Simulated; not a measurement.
Input (PBE0/def2-TZVP):

Input:
```yaml
crystal:
  periodic: [false, false, false]
  atoms:
    - {symbol: Sb, position_ang: [0.00020347, -0.00057521, 0.05360724]}
    - {symbol: H, position_ang: [-0.91134945, -1.07727245, -0.91954118]}
    - {symbol: H, position_ang: [-0.49094307, 1.33948235, -0.89520480]}
    - {symbol: H, position_ang: [1.39191538, -0.23287408, -0.91922302]}
basis:
  gaussian:
    orbitals: def2-TZVP
hamiltonian:
  xc: {name: PBE0}
relax: {f_tol: 0.003, max_steps: 100}
```

Output:

```
WARN dft: RAYON_NUM_THREADS=1 ignored (pool sized by the plan → 1); use --threads N
Functional definition: PBE0
integrals: 0.01 GiB planned
573 factors; their error is unknown
mean field: 0.14 GiB planned
mean field evaluation 1: about -6585.5776 eV, gradient 8.2e0 eV
mean field evaluation 2: about -6585.6891 eV, gradient 6.6e0 eV
mean field evaluation 4: about -6585.7879 eV, gradient 2.2e-1 eV
mean field evaluation 8: about -6585.9684 eV, gradient 4.7e-3 eV
mean field -6585.96836350 eV, -242.0298732290 hartree, gradient 2.9e-5 eV, S^2 0.000000; 0 other end points of the search recorded, 0 dependent functions left out
the calculation of the forces begins
reference -6585.96839056 eV, -242.0298742233 hartree; 13, 13 occupied and 55, 55 virtual orbitals, 573 factors
relax step   1: F+E_penalty+E_count = -6585.96836350 eV  Δ(F+E_penalty+E_count) = +0.000e0 eV  max|allowed force component| = 1.441e-1 eV/Å  Δτ_max = 0.0000 Å  (24 SCF iters, accepted)
these checks for a lower state are left out or cut short: starts, cluster_reference, orbital_swaps, neighbouring_geometries, increment
integrals: 0.01 GiB planned
573 factors; their error is unknown
mean field: 0.14 GiB planned
mean field evaluation 16: about -6585.7885 eV, gradient 1.5e-3 eV
mean field -6585.96886147 eV, -242.0298915290 hartree, gradient 2.1e-5 eV, S^2 0.000000; 0 other end points of the search recorded, 0 dependent functions left out
the calculation of the forces begins
reference -6585.96888852 eV, -242.0298925232 hartree; 13, 13 occupied and 55, 55 virtual orbitals, 573 factors
relax step   2: F+E_penalty+E_count = -6585.96886147 eV  Δ(F+E_penalty+E_count) = -4.980e-4 eV  max|allowed force component| = 7.502e-2 eV/Å  Δτ_max = 0.0098 Å  (28 SCF iters, accepted)
these checks for a lower state are left out or cut short: starts, cluster_reference, orbital_swaps, neighbouring_geometries, increment
integrals: 0.01 GiB planned
573 factors; their error is unknown
mean field: 0.14 GiB planned
mean field -6585.96919840 eV, -242.0299039111 hartree, gradient 2.0e-5 eV, S^2 0.000000; 0 other end points of the search recorded, 0 dependent functions left out
the calculation of the forces begins
reference -6585.96922546 eV, -242.0299049053 hartree; 13, 13 occupied and 55, 55 virtual orbitals, 573 factors
relax step   3: F+E_penalty+E_count = -6585.96919840 eV  Δ(F+E_penalty+E_count) = -3.369e-4 eV  max|allowed force component| = 1.164e-2 eV/Å  Δτ_max = 0.0054 Å  (28 SCF iters, accepted)
these checks for a lower state are left out or cut short: starts, cluster_reference, orbital_swaps, neighbouring_geometries, increment
integrals: 0.01 GiB planned
573 factors; their error is unknown
mean field: 0.14 GiB planned
mean field evaluation 32: about -6585.7889 eV, gradient 2.7e-4 eV
mean field -6585.96920788 eV, -242.0299042595 hartree, gradient 2.0e-5 eV, S^2 0.000000; 0 other end points of the search recorded, 0 dependent functions left out
the calculation of the forces begins
reference -6585.96923494 eV, -242.0299052537 hartree; 13, 13 occupied and 55, 55 virtual orbitals, 573 factors
relax step   4: F+E_penalty+E_count = -6585.96920788 eV  Δ(F+E_penalty+E_count) = -9.479e-6 eV  max|allowed force component| = 1.512e-4 eV/Å  Δτ_max = 0.0011 Å  (28 SCF iters, accepted)
integrals: 0.01 GiB planned
573 factors; their error is unknown
mean field: 0.14 GiB planned
mean field -6585.96920788 eV, -242.0299042595 hartree, gradient 2.1e-5 eV, S^2 0.000000; 1 other end points of the search recorded, 0 dependent functions left out
the calculation of the forces begins
reference -6585.96923494 eV, -242.0299052537 hartree; 13, 13 occupied and 55, 55 virtual orbitals, 573 factors
Total energy: -6585.96923494 eV, -242.0299052537 hartree
Atom 0 at     0.000196    -0.000541     0.050816 Å, force    -0.000001    -0.000004     0.000151 eV/Å
Atom 1 at    -0.908066    -1.073355    -0.918583 Å, force     0.000018     0.000022    -0.000049 eV/Å
Atom 2 at    -0.489192     1.334677    -0.894331 Å, force     0.000018    -0.000031    -0.000051 eV/Å
Atom 3 at     1.386888    -0.232019    -0.918263 Å, force    -0.000035     0.000013    -0.000051 eV/Å
Dipole moment:     0.000248    -0.000697     0.065121 e Å
```
